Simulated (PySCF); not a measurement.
H$_{2}$BrFSn (SMILES [F][SnH2][Br]), singlet, geometry from GFN2-xTB (such geometries of metal compounds can be far from the true shape) (all electrons, no relativity); CASSCF(10,9)/STO-3G (PySCF).

A correct input:

Input for PySCF:
```python
from pyscf import gto, scf, mcscf
import numpy

mol = gto.M(
    atom='''
Sn   -0.80509109   -0.27633828    0.04532908
F    -1.52688239    1.42430122   -0.55077858
Br    1.62113479    0.08063691    0.06421974
H    -1.29435882   -1.36392601   -1.16128488
H    -1.44886294   -0.46016280    1.60414708
''',
    basis='sto-3g',
    verbose=4,
)

mf = scf.RHF(mol)
mf.kernel()
mc = mcscf.CASSCF(mf, 9, 10)
mc.fix_spin_(ss=0.0)
mc.kernel()
occ = numpy.linalg.eigvalsh(mc.fcisolver.make_rdm1(mc.ci, mc.ncas, mc.nelecas))[::-1]
ss = mc.fcisolver.spin_square(mc.ci, mc.ncas, mc.nelecas)[0]
print('natural occupations', occ.round(4), ' <S^2>', round(ss, 4))
```

It converges to -8607.29744 Eh.

Edit:
```diff
 mf.kernel()
-mc = mcscf.CASSCF(mf, 9, 10)
+mc = mcscf.CASSCF(mf, 53, 10)
 mc.fix_spin_(ss=0.0)
```

Q: What happens when this is run?

A: The active space reaches past the basis. The run stops with an error: `AssertionError`.

Edit:
```diff
 mf.kernel()
-mc = mcscf.CASSCF(mf, 9, 10)
+mc = mcscf.CASSCF(mf, 10, 9)
 mc.fix_spin_(ss=0.0)
```

Q: Predict the outcome of the edited job.

A: The numbers of orbitals and electrons are swapped; PySCF takes orbitals first. The run stops with an error: `AssertionError`.
